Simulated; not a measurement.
One elementary step

Start structure (C2H9NSi, closed shell), relaxed at PBE0-D4/def2-TZVP:

```
13
angstrom
Si -1.0247 0.3368 0.2309
N 0.5779 0.7694 0.6835
C 1.6557 -0.1853 0.8224
C -1.0598 -0.4028 -1.4823
H -0.4739 -1.3243 -1.5306
H -1.6635 -0.6525 1.1574
H -1.8148 1.5969 0.2959
H 0.6799 1.5747 1.2801
H 1.5701 -0.9550 0.0509
H 2.6274 0.2967 0.6799
H 1.6707 -0.6977 1.7941
H -0.6587 0.2964 -2.2190
H -2.0862 -0.6532 -1.7635
```

The step: C₂H₉NSi (CN[SiH2]C) → CH₄Si ([CH2][SiH2]) + CH₅N ([CH3][NH2]) (still joined by a long Si–N bond); bonds formed: N2–H5; bonds broken: C4–H5; bonds weakened to dative contacts: Si1–N2. Basis: def2-TZVPP and def2-QZVPP; cores frozen in the correlated methods. Extrapolation: Hartree–Fock as exp(−7.88 √X), correlation as X^−2.97. Energies below are by CCSD(T) at an estimated basis limit (MP2 extrapolated from triple and quadruple zeta, plus CCSD(T) − MP2 in triple zeta).

Q: What are the electronic barrier and the energy of the step, from the start structure to the end structure? (An estimate is asked for; the value comes from the calculation.)

A: By the calculation: Barrier 2.737 eV; step energy 2.207 eV (uphill); reverse barrier, their difference, 0.530 eV. Barrier and step energy count from the start structure, the reverse barrier from the end structure.

The saddle point: One imaginary mode of 1274i cm⁻¹.
| pair | start (Å) | saddle (Å) | end (Å) |
| --- | --- | --- | --- |
| N2–H5 | 3.22 | 1.21 | 1.02 |
| Si1–N2 | 1.72 | 1.89 | 2.04 |
| C4–H5 | 1.09 | 1.68 | 3.26 |

Zero-point energy (harmonic, PBE0-D4): ZPE is 2.938 eV at the start and 2.805 eV at the saddle, so the barrier goes from 2.737 to 2.604 eV.

T1 diagnostic: at most 0.013.

Labels in which every atom is bracketed show which atoms are joined, not bond orders.

For scale, one of the runs: CCSD(T)/def2-TZVPP, 261 basis functions, launched by `dft run in.yaml --threads 4 --pin off --events-out ev --progress --plain --max-ram 9574MiB`. Time: 2.1 min of wall clock on 4 CPU threads of an Arm Neoverse V2; the host was shared. Peak host memory: 6.2 GiB.
